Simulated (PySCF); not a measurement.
# Spinor energies of Np⁴⁸⁺ (neptunium, charge +48)

Start: [Kr] 4d9; 4d3/2 filled at m_j = -1/2, +1/2, +3/2; 4d5/2 filled at m_j = -5/2, -3/2, -1/2, +1/2, +3/2, +5/2. Calculated with PySCF 2.14 in an uncontracted even-tempered set (16 s from 6.8 bohr⁻², ratio 2.8; 14 p from 8.9 bohr⁻², ratio 2.8; 9 d from 8.9 bohr⁻², ratio 2.8; 3 f from 39 bohr⁻², ratio 3): generalised Hartree-Fock with the X2C-1e Hamiltonian and a Gaussian nucleus; one run each with spin-orbit coupling (SO) screened by Boettger's factors, then bare. This is a chosen level, not necessarily the ground level.

```json
{"spinor shell": "1s1/2", "electrons": "2", "ε, screened SO (eV)": "-121630.6", "ε, bare SO (eV)": "-121626.2", "weight of nominal j (bare SO)": "1.000", "rms radius, bare SO (bohr)": "0.0150"}
{"spinor shell": "2s1/2", "electrons": "2", "ε, screened SO (eV)": "-24866.8", "ε, bare SO (eV)": "-24865.4", "weight of nominal j (bare SO)": "1.000", "rms radius, bare SO (bohr)": "0.0609"}
{"spinor shell": "2p1/2", "electrons": "2", "ε, screened SO (eV)": "-24045.8", "ε, bare SO (eV)": "-24134.2", "weight of nominal j (bare SO)": "1.000", "rms radius, bare SO (bohr)": "0.0508"}
{"spinor shell": "2p3/2", "electrons": "4", "ε, screened SO (eV)": "-20008.8", "ε, bare SO (eV)": "-19987.0", "weight of nominal j (bare SO)": "1.000", "rms radius, bare SO (bohr)": "0.0607"}
{"spinor shell": "3s1/2", "electrons": "2", "ε, screened SO (eV)": "-8056.9", "ε, bare SO (eV)": "-8056.5", "weight of nominal j (bare SO)": "1.000", "rms radius, bare SO (bohr)": "0.154"}
{"spinor shell": "3p1/2", "electrons": "2", "ε, screened SO (eV)": "-7688.1", "ε, bare SO (eV)": "-7708.5", "weight of nominal j (bare SO)": "1.000", "rms radius, bare SO (bohr)": "0.146"}
{"spinor shell": "3p3/2", "electrons": "4", "ε, screened SO (eV)": "-6726.4", "ε, bare SO (eV)": "-6721.1", "weight of nominal j (bare SO)": "1.000", "rms radius, bare SO (bohr)": "0.165"}
{"spinor shell": "3d3/2", "electrons": "4", "ε, screened SO (eV)": "-6157.4", "ε, bare SO (eV)": "-6172.3", "weight of nominal j (bare SO)": "1.000", "rms radius, bare SO (bohr)": "0.142"}
{"spinor shell": "3d5/2", "electrons": "6", "ε, screened SO (eV)": "-5965.2", "ε, bare SO (eV)": "-5956.2", "weight of nominal j (bare SO)": "1.000", "rms radius, bare SO (bohr)": "0.148"}
{"spinor shell": "4s1/2", "electrons": "2", "ε, screened SO (eV)": "-3536.4", "ε, bare SO (eV)": "-3536.3", "weight of nominal j (bare SO)": "1.000", "rms radius, bare SO (bohr)": "0.319"}
{"spinor shell": "4p1/2", "electrons": "2", "ε, screened SO (eV)": "-3364.5", "ε, bare SO (eV)": "-3371.0", "weight of nominal j (bare SO)": "1.000", "rms radius, bare SO (bohr)": "0.316"}
{"spinor shell": "4p3/2", "electrons": "4", "ε, screened SO (eV)": "-3060.8", "ε, bare SO (eV)": "-3059.1", "weight of nominal j (bare SO)": "1.000", "rms radius, bare SO (bohr)": "0.353"}
{"spinor shell": "4d3/2", "electrons": "3", "ε, screened SO (eV)": "-2810.0", "ε, bare SO (eV)": "-2814.7", "weight of nominal j (bare SO)": "1.000", "rms radius, bare SO (bohr)": "0.334"}
{"spinor shell": "4d5/2", "electrons": "6", "ε, screened SO (eV)": "-2749.5", "ε, bare SO (eV)": "-2746.7", "weight of nominal j (bare SO)": "1.000", "rms radius, bare SO (bohr)": "0.343"}
```

| quantity | screened SO | bare SO |
| --- | --- | --- |
| E (hartree) | -27269.42644 | -27274.22237 |
| M_J | 3/2 | 3/2 |
| ⟨J²⟩ | 3.750 | 3.750 |
| ⟨L²⟩ | 6.245 | 6.260 |
| ⟨S²⟩ | 0.995 | 1.010 |

Each row is a mean over spinors that exchange with the open shell spreads.

Breit and QED terms are absent; they matter most for the inner s and p1/2 levels.

Densities and radii are taken from the X2C orbitals without a picture-change correction, which distorts them close to the nucleus.
